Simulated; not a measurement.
Species: GaF₃, charge 0, singlet. GaF3 (SMILES [F][Ga]([F])[F]).
B3LYP-D3(BJ)/def2-TZVP minimum from the program:
```
Ga
F 1 1.7337
F 1 1.7337 2 120.00
F 1 1.7337 2 120.00 3 -180.00
```
Charge 0, spin multiplicity 1.

Atomisation energy term by term, kcal/mol (programs: the program). UHF or UKS for unpaired electrons; spin-orbit terms are left out. Cores are frozen in correlated methods (noble-gas shells, and filled d and f shells in the p block). No relativity. CBS(X,Y): correlation extrapolated as X^-3, Hartree-Fock from the larger set (Q,5: extrapolated as (X+1)exp(-9√X)). A bracket is a step between two methods taken in the basis named. For partners of very few electrons the exact lower level stands in for a higher one.

| term | basis | kcal/mol |
|---|---|---|
| Hartree-Fock | CBS(cc-pVQZ,cc-pV5Z) | 234.55 |
| CCSD correlation | CBS(cc-pVQZ,cc-pV5Z) | 106.36 |
| (T) | CBS(cc-pVQZ,cc-pV5Z) | 9.65 |
| CCSDT(Q) - CCSD(T) | cc-pVDZ | 0.93 |
| minus zero-point energy | B3LYP-D3(BJ)/def2-TZVP, harmonic | -3.86 |
| sum: D0 |  | 347.6 |
